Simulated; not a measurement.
Problem. The actinium ion Ac4+, 85 electrons, occupied as [Hg] 6p5. Calculated with a radial shooting solver on a logarithmic mesh with Libxc functionals: Dirac Kohn-Sham, PW91, spin-unpolarised, spherical densities, point nucleus; open shells fill j = l - 1/2 first. Some entries of the table are withheld. Estimate them.

orbital  occ.  eigenvalue (eV)  <r> (bohr)
1s1/2       2        -106934.2     0.01431
2s1/2       2        -19747.85     0.05940
2p1/2       2              (1)     0.04832
2p3/2       4              (2)     0.05814
3s1/2       2        -4949.551      0.1545
3p1/2       2        -4619.592      0.1455
3p3/2       4        -3876.944      0.1632
3d3/2       4        -3349.600      0.1410
3d5/2       6        -3196.480      0.1463
4s1/2       2        -1255.816      0.3374
4p1/2       2        -1108.897      0.3365
4p3/2       4        -918.6258      0.3724
4d3/2       4        -683.2072      0.3710
4d5/2       6        -647.9556      0.3819
4f5/2       6        -339.4642      0.3760
4f7/2       8        -330.5848      0.3816
5s1/2       2        -296.5077      0.7143
5p1/2       2        -241.2468         (3)
5p3/2       4        -198.4811         (4)
5d3/2       4        -118.0476      0.9424
5d5/2       6        -111.8381      0.9714
6s1/2       2         -73.8237       1.570
6p1/2       2         -57.8961       1.740
6p3/2       3         -50.3598       1.928

Solution. 
(1) 2p1/2 eigenvalue (eV): -19019.21
(2) 2p3/2 eigenvalue (eV): -15766.99
(3) 5p1/2 <r> (bohr): 0.7474
(4) 5p3/2 <r> (bohr): 0.8273

Timing: the run behind this took 0.43 s of wall time on one thread (processor not recorded).
